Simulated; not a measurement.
Values are calculated unless marked as measured or tabulated.
Q: These are the eigenvalues of the occupied orbitals of an atom or ion with whole-number occupations (hartree). Code: a radial shooting solver on a logarithmic mesh with Libxc functionals. Model: Dirac Kohn-Sham, PBE, spin-unpolarised, spherical densities, point nucleus.

1s1/2: -6098.483
2s1/2: -1206.964
2p1/2: -1167.482
2p3/2: -873.6167
3s1/2: -318.0897
3p1/2: -300.4612
3p3/2: -230.2745
3d3/2: -204.6177
3d5/2: -191.8763
4s1/2: -87.92418
4p1/2: -79.73009
4p3/2: -60.18520
4d3/2: -47.92272
4d5/2: -44.60570
4f5/2: -28.46230
4f7/2: -27.51058
5s1/2: -21.52178
5p1/2: -18.04305
5p3/2: -12.71736
5d3/2: -7.79396
5d5/2: -7.02350
6s1/2: -3.60410
6p1/2: -2.48837
6p3/2: -1.56503
5f5/2: -1.42584
5f7/2: -1.29006
7s1/2: -0.50143
6d3/2: -0.43442
6d5/2: -0.37894

Which element is it, and in what charge state? The configuration may be excited. Open shells, if any, are shared by 2j + 1.

A: Z = 106, seaborgium, charge +1: Sg+ in [Rn] 5f14 6d4 7s1. The list shows which subshells hold electrons but not how many an open one holds; the 1s level, -6098.5 hartree, gives Z - s = 110.4 by -(Z - s)^2/2, which with screening and relativity narrows Z to a few neighbours, and the depths of the outer levels then fix element, charge and occupations together.

The run behind this took 0.26 s on one thread (processor not recorded).
